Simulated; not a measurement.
Values are calculated unless marked as measured or tabulated.
Isoelectronic series with 55 electrons, all held in the configuration [Xe] 6s1, which need not be the ground one along the series. Level of theory: scalar-relativistic Kohn-Sham, BLYP, spin-polarised, spherical densities, finite nucleus; open shells are filled with parallel spins first (spin-orbit coupling, left out, can overturn this in heavy ions); Fermi nuclear charge, rms radius of each element as measured or else 0.836 A^(1/3) + 0.57 fm (a radial shooting solver on a logarithmic mesh with Libxc functionals). Total energies (hartree) and mean radii <r> (bohr):

| ion | E (hartree) | 6s up | 5p down | 5p up | 5s down |
|---|---|---|---|---|---|
| Cs | -7787.3356 | 5.557 | 2.090 | 2.096 | 1.738 |
| Nd5+ | -9617.8445 | 2.707 | 1.473 | 1.477 | 1.328 |
| Tb10+ | -11672.8884 | 1.996 | 1.175 | 1.177 | 1.087 |
| Yb15+ | -13960.0407 | 1.610 | 0.9861 | 0.9876 | 0.9228 |
| Re20+ | -16489.0135 | 1.358 | 0.8530 | 0.8541 | 0.8027 |
| Hg25+ | -19271.2826 | 1.176 | 0.7526 | 0.7535 | 0.7097 |
| At30+ | -22320.8356 | 1.037 | 0.6737 | 0.6744 | 0.6351 |
| Th35+ | -25653.8701 | 0.9269 | 0.6097 | 0.6104 | 0.5735 |
| Am40+ | -29291.4928 | 0.8363 | 0.5566 | 0.5572 | 0.5215 |
| Fm45+ | -33259.7205 | 0.7602 | 0.5117 | 0.5122 | 0.4768 |
| Db50+ | -37588.4159 | 0.6950 | 0.4732 | 0.4736 | 0.4377 |
| Ds55+ | -42317.2163 | 0.6382 | 0.4397 | 0.4400 | 0.4030 |
| Mc60+ | -47498.1024 | 0.5879 | 0.4102 | 0.4106 | 0.3718 |

Run times: 13 timed runs behind this needed 0.25 to 0.28 s of wall time each (median 0.26 s), on one thread (processor not recorded).
